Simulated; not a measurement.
Computed with an electronic-structure code on PBE0-D4/def2-TZVP structures; ΔE is electronic, products minus reactants. CBS: MP2 limit from def2 TZ/QZ plus the TZ coupled-cluster correction, frozen cores. This one scheme is used for every species. Functionals use def2-TZVPP. One conformer a species, not always the lowest.

Consider the silylene formation by 1,1-elimination: `B[SiH](F)[SiH2][SiH3]` → `B[SiH2][SiH3]` + `F[SiH]`.

(1) Is it downhill or uphill in electronic energy at CCSD(T)/CBS, and by how much? (Estimate.)

(2) What do these levels give: PBE-D4, r2SCAN-D4, CAM-B3LYP-D4, BLYP, r2SCAN, CAM-B3LYP? (Estimate.)

(3) What do rigid-rotor, harmonic-oscillator terms from PBE0-D4/def2-TZVP frequencies (298.15 K, 1 bar) make of the CCSD(T)/CBS value? (An estimate is asked.)

Largest T1 diagnostic among the species: 0.015.

## Answers

(1) The program gave: Uphill: ΔE = +198.1 kJ/mol.

(2) The program gave: PBE-D4 207.0, r2SCAN-D4 220.2, CAM-B3LYP-D4 197.7, BLYP 163.4, r2SCAN 217.4, CAM-B3LYP 188.2 kJ/mol.

(3) The calculation gave: ΔZPE = -10.2 kJ/mol, ΔH = +189.4 kJ/mol, ΔS = 153 J/(mol·K), ΔG = +143.8 kJ/mol. Modes under 50 cm⁻¹ make the entropy rough.

At CCSD(T), def2-SVP lies −17.6 kJ/mol from the extrapolated value and def2-TZVPP −6.8 kJ/mol. In def2-TZVPP, CCSD(T) changes the Hartree–Fock value by +11.9 kJ/mol (the triples alone add +3.3 kJ/mol) and MP2 by +23.8 kJ/mol.

Wall times of runs on species here (3 to 13 atoms): PBE-D4/def2-TZVPP single point (3 runs), 0.45 to 3.2 s each; PBE0-D4/def2-TZVP vibrational analysis (3 runs), 3.7 s to 2.9 min each. They ran on 2 to 4 threads of Arm Neoverse V1 or Intel Xeon Platinum 8559C (where recorded). Some hosts were shared, and the program was a development build.
